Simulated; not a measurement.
Fe I, 26 electrons, occupied as [Ar] 3d6 4s2.

Calculated with a radial shooting solver on a logarithmic mesh with Libxc functionals: Dirac Kohn-Sham, PBEsol, spin-unpolarised, spherical densities, point nucleus; open shells fill j = l - 1/2 first.

Energy parts (Ry):
| part | energy |
|---|---|
| total | -2542.59447 |
| kinetic | 2577.67496 |
| electron-nucleus | -6087.96314 |
| Hartree | 1076.43454 |
| exchange-correlation | -108.74083 |

Orbitals (lengths in bohr, moments of r in powers of bohr; r(max) is where P^2 peaks; r(90%) holds 90 % of the orbital's charge):
orbital  occ.  eigenvalue (Ry)   r(max)   <1/r>  r(90%)       <r^4>  small-component weight
1s1/2       2        -513.7619  0.03829   25.96   0.104  0.00005445                8.73e-03
2s1/2       2        -60.15979   0.2226   5.575   0.414     0.01240                1.60e-03
2p1/2       2        -51.89139   0.1782   5.523   0.383    0.009208                1.59e-03
2p3/2       4        -50.97552   0.1807   5.425   0.388    0.009616                1.56e-03
3s1/2       2         -6.88722   0.7010   1.750    1.22      0.9423                3.49e-04
3p1/2       2         -4.47664   0.7084   1.622    1.32       1.302                3.09e-04
3p3/2       4         -4.36316   0.7157   1.599    1.33       1.362                3.03e-04
3d3/2       4         -0.55794   0.7092   1.209    2.01       9.353                1.89e-04
3d5/2       2         -0.54677   0.7119   1.203    2.03       9.646                1.87e-04
4s1/2       2         -0.39010    2.410  0.4378    4.55       185.4                3.06e-05

The highest occupied level is 4s1/2 at -5.308 eV. Summed over all electrons, <r^2> = 38.54 bohr^2, which gives a Langevin (diamagnetic) susceptibility term of -30.5 x 10^-6 cm^3/mol.

Run time: the calculation behind this took 0.14 s (wall time) on one thread (processor not recorded).
